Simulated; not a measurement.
Results of a calculation; reference values are marked as such.
All-electron atom: Lr+ in [Rn] 5f14 7s2.

Level of theory: scalar-relativistic Kohn-Sham, PBE, spin-polarised, spherical densities, point nucleus (a radial shooting solver on a logarithmic mesh with Libxc functionals).

Energy parts (eV):
total: -1021762.31
kinetic: 1280334.96
electron-nucleus: -2658812.88
Hartree: 372567.82
exchange-correlation: -15852.21

Orbitals (lengths in bohr, moments of r in powers of bohr; <r^-3> diverges for s and p1/2):
orbital  occ.  eigenvalue (eV)       <r^4>  <r^-3>      <r>
1s          2        -154359.0   1.031e-07       -  0.01138
2s          2        -30207.96  0.00001329       -  0.04776
2p          6        -23834.69  0.00001404   78270  0.04634
3s          2        -7895.268   0.0004691       -   0.1238
3p          6        -6172.794   0.0006260   19870   0.1312
3d         10        -4954.640   0.0004932    1955   0.1202
4s          2        -2143.944    0.008988       -   0.2653
4p          6        -1585.328     0.01350    5542   0.2917
4d         10        -1120.987     0.01650   507.6   0.3012
4f         14        -660.5867     0.01620   117.9   0.2897
5s          2        -507.6775      0.1419       -   0.5343
5p          6        -327.2808      0.2482    1466   0.6104
5d         10        -165.9976      0.4693   113.7   0.7020
6s          2         -79.0813       3.373       -    1.170
6p          6         -37.7328       9.883   218.2    1.502
5f         14         -19.7167       3.044   14.73   0.9894
7s          2         -11.4722       192.4       -    3.174

The highest occupied level is 7s at -11.472 eV. Summed over all electrons, <r^2> = 69.90 bohr^2, which gives a Langevin (diamagnetic) susceptibility term of -55.4 x 10^-6 cm^3/mol.

The run behind this took 0.43 s (wall time) on one thread (processor not recorded).
